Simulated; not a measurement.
Reactions of `C=[CH][Ga]([Cl])[Cl]`.

Gas-phase electronic energies from the program, PBE0-D4/def2-TZVP geometries. CCSD(T)/CBS adds triple-zeta CCSD(T) − MP2 to the extrapolated MP2 energy (def2 sets, frozen cores). This one scheme is used for every species. DFT in def2-TZVPP. For Ga outer-core shells are correlated without core-valence functions, which leaves a few kJ/mol of doubt a bond. Scalar relativity is left out up to krypton. Each species was taken in one conformer, which may not be the lowest.

```
                                                                       reaction  CCSD(T)/CBS(def2) (eV)
     `C=[CH][Ga]([Cl])[Cl]` + `CC(C)(C)O` → `CC(C)(C)[O][Ga]([Cl])[Cl]` + `C=C`                   -0.47
`C=[CH][Ga]([Cl])[Cl]` + `N[SiH2][AlH2]` → `C=CN[SiH2][AlH2]` + `[Cl][GaH][Cl]`                       ?
             `C=[CH][Ga]([Cl])[Cl]` + `N=C=O` → `O=C=[N][Ga]([Cl])[Cl]` + `C=C`                   -0.62
          `C=[CH][Ga]([Cl])[Cl]` + `N[SiH2]S` → `C=CS[SiH2]N` + `[Cl][GaH][Cl]`                    0.47
                  `C=[CH][Ga]([Cl])[Cl]` + CH₃OH → `C[O][Ga]([Cl])[Cl]` + `C=C`                   -0.41
```

**Question.** Fill in the missing values. (Best estimate.)

**Answer.** The program gave: `C=[CH][Ga]([Cl])[Cl]` + `N[SiH2][AlH2]` → `C=CN[SiH2][AlH2]` + `[Cl][GaH][Cl]`: -0.08 eV.

Largest T1 diagnostic: 0.018, for `N=C=O`.

Wall-clock times of runs on species here (4 to 17 atoms): PBE0-D4/def2-TZVPP single point (13 runs), 0.5 to 7 s each on 2 to 4 threads, plus one NVIDIA H100 GPU for one of the runs; PBE0-D4/def2-TZVP vibrational analysis (9 runs), 12 s to 2.5 min each on 2 to 4 threads. They ran on various AMD EPYC, Arm Neoverse and Intel Xeon processors (where recorded). Some hosts and some GPUs were shared with other jobs. The program was a development build.
